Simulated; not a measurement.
Reaction (redistribution): `[CH3][Zr]12345678([F])([C@H]9[C@@H]1[C@@H]2[C@@H]3[C@H]94)[C@H]1[C@@H]5[C@@H]6[C@@H]7[C@H]18` + `O[SiH2][SiH2][SiH2]F` → `[OH][Zr]12345678([F])([C@H]9[C@@H]1[C@@H]2[C@@H]3[C@H]94)[C@H]1[C@@H]5[C@@H]6[C@@H]7[C@H]18` + `C[SiH2][SiH2][SiH2]F`

Program: an electronic-structure code. Geometries: PBE0-D4/def2-TZVP. ΔE: electronic, gas phase. CCSD(T)/CBS adds triple-zeta CCSD(T) − MP2 to the extrapolated MP2 energy (def2 sets, frozen cores). DFT in def2-TZVPP. B3LYP here is the variant with VWN-RPA as its local correlation; programs differ in this. def2 core potentials past Kr. For Zr outer-core shells are correlated without core-valence functions, which leaves a few kJ/mol of doubt a bond. One conformer a species, not always the lowest.

```tsv
level	ΔE (kJ/mol)	difference from CCSD(T)/CBS
PBE-D4	-74.4	-15.4
r2SCAN-D4	-71.5	-12.5
PBE0-D4	-69.3	-10.3
ωB97M-V	-65.1	-6.1
r2SCAN	-71.9	-12.9
B3LYP	-70.3	-11.3
HF/def2-TZVPP	-63.5	-4.5
MP2/def2-TZVPP	-53.8	5.2
HF/def2-QZVPP	-62.3	-3.3
SCS-MP2/def2-QZVPP	-54.8	4.2
CCSD(T)/CBS	-59.0	0
```

Largest T1 diagnostic among the species: 0.013.

In def2-TZVPP, CCSD(T) changes the Hartree–Fock value by +4.0 kJ/mol (the triples alone add −0.4 kJ/mol) and MP2 changes it by +9.6 kJ/mol. From PBE to PBE0 (25 % exact exchange), in def2-TZVPP and without D4, ΔE moves by +5.1 kJ/mol.

CCSD(T)/CBS has its own doubt, a few kJ/mol and more with outer-core shells, so smaller differences from it don't rank the levels.

Wall times of runs on species here (12 to 26 atoms): PBE-D4/def2-TZVPP single point (4 runs), 2.4 to 9.5 s each on 2 to 11 threads, plus one NVIDIA H100 GPU for 3 of the runs; CCSD(T)/def2-TZVPP single point (4 runs), 7 s to 3.9 min each on 2 to 11 threads, plus one NVIDIA H100 GPU for 3 of the runs. They ran on AMD EPYC 7R13 or Arm Neoverse V2. The hosts and some GPUs were shared with other jobs. The program was a development build.
